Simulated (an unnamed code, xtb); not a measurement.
**Two structures of C4H5Li**

Structure a is a singlet given by its coordinates and structure b is `[Li][C]#CCC`, a singlet. Both are isolated molecules in the gas phase, relaxed with PBE0-D3(BJ)/pcseg-1.

a (Å):

```xyz
10

C    -1.8172   -1.2064   -2.0569
C    -0.7008   -1.0637   -1.2843
C    -0.0088   -0.9799   -0.2238
C     1.4000   -0.7951    0.1925
Li   -2.0093   -1.2488    0.1620
H    -2.0037   -2.1590   -2.5587
H    -2.2473   -0.3283   -2.5448
H     1.5055    0.1077    0.8076
H     2.0943   -0.7098   -0.6551
H     1.7321   -1.6330    0.8186
```

Close contacts (Å): C1–C2 1.37, C1–Li5 2.23, C2–C3 1.27, C2–Li5 1.96, C3–C4 1.48, C3–Li5 2.06, C1–H6 1.09, C1–H7 1.09, C4–H8 1.10, C4–H9 1.10, C4–H10 1.10.

b (Å):

```xyz
10

C    -2.9371    1.5082    0.7796
C    -1.4316    1.2845    0.6629
C    -1.0451    0.5593   -0.5429
C    -0.7430   -0.0536   -1.5663
Li   -0.2778   -0.9914   -3.1319
H    -3.1837    2.0557    1.6983
H    -3.3111    2.0835   -0.0754
H    -3.4713    0.5510    0.7948
H    -0.9137    2.2557    0.6855
H    -1.0725    0.7371    1.5479
```

**Question.** Estimate E(b) − E(a) at the level CCSD(T)/def2-SVP + ΔMP2/def2-TZVPP.

**Answer.** Calculated at CCSD(T)/def2-SVP + ΔMP2/def2-TZVPP: E(b) − E(a) = −3.2 kcal/mol, so structure b lies lower.

The same difference at several levels:

| level | geometry | E(b) − E(a) (kcal/mol) | departure from the last row (kcal/mol) | job, with rough time for the two |
| --- | --- | --- | --- | --- |
| PBE0-D3(BJ)/pcseg-1 | PBE0-D3(BJ)/pcseg-1 | +1.7 | +4.9 | optimisation, 34 s |
| HF/def2-SVP | PBE0-D3(BJ)/pcseg-1 | −7.5 | −4.3 | part of the CCSD(T) run |
| MP2/def2-SVP | PBE0-D3(BJ)/pcseg-1 | −3.9 | −0.7 | part of the CCSD(T) run |
| CCSD(T)/def2-SVP | PBE0-D3(BJ)/pcseg-1 | −3.7 | −0.5 | single point |
| CCSD(T)/def2-SVP + ΔMP2/def2-TZVPP | PBE0-D3(BJ)/pcseg-1 | −3.2 |  | single point, 21 s |

PBE0-D3(BJ)/pcseg-1 puts the two in the other order. The largest departure from CCSD(T)/def2-SVP + ΔMP2/def2-TZVPP is that of PBE0-D3(BJ)/pcseg-1, 4.9 kcal/mol. Levels run at GFN2-xTB geometries aren't shown. The last row adds to CCSD(T) the change of the MP2 difference between the two basis sets, here +0.5 kcal/mol.

With harmonic frequencies from PBE0-D3(BJ)/pcseg-1 (ideal gas, rigid rotor, one conformer each, 298.15 K, 1 atm): the zero-point term adds +1.0 kcal/mol; ΔH is −2.1 and ΔG −2.4 kcal/mol.

The correlated steps freeze 4 core orbitals; the last core shell of Li is correlated, in a basis made for valence electrons. Programs: unnamed code; the last row on 2 threads of Arm Neoverse V1 on a shared host.
